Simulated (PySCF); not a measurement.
Am⁷⁵⁺ (americium, charge +75) across methods

[Ar] 3d2, high-spin 3F determinant. All numbers are calculated (PySCF 2.14, the spin-free X2C one-electron Hamiltonian (Gaussian nucleus), in an uncontracted even-tempered set (16 s from 26 bohr⁻², ratio 2.5; 13 p from 34 bohr⁻², ratio 2.5; 7 d from 34 bohr⁻², ratio 2.5; 4 f from 120 bohr⁻², ratio 2.7; 3 g from 180 bohr⁻², ratio 2.7)).

```
method   E (hartree)  mean ε 3p α (eV)  mean ε 3p β (eV)  mean ε 3d α (eV)  Σ⟨r²⟩ (bohr²)   ⟨S²⟩
PBEsol     -23689.13          -10408.4          -10391.5           -9540.1         0.2308  2.000
   LDA     -23678.76          -10407.0          -10389.9           -9538.0         0.2309  2.000
  TPSS     -23696.73          -10412.6          -10395.4           -9544.0         0.2308  2.000
   PBE     -23696.82          -10410.1          -10393.3           -9542.3         0.2308  2.000
   UHF  -23692.03463          -10512.4          -10476.1           -9639.2         0.2308  2.000
r2SCAN     -23696.07          -10421.1          -10401.4           -9551.9         0.2308  2.000
```

(1) Estimate the same row for PBE0.

Spin-orbit coupling is strong in this species (close to jj coupling), so the high-spin LS determinant is a model state, not a physical level.

## Answers

(1) E (hartree) = -23695.87; mean ε 3p α (eV) = -10436.2; mean ε 3p β (eV) = -10414.6; mean ε 3d α (eV) = -9566.9; Σ⟨r²⟩ (bohr²) = 0.2308; ⟨S²⟩ = 2.000.
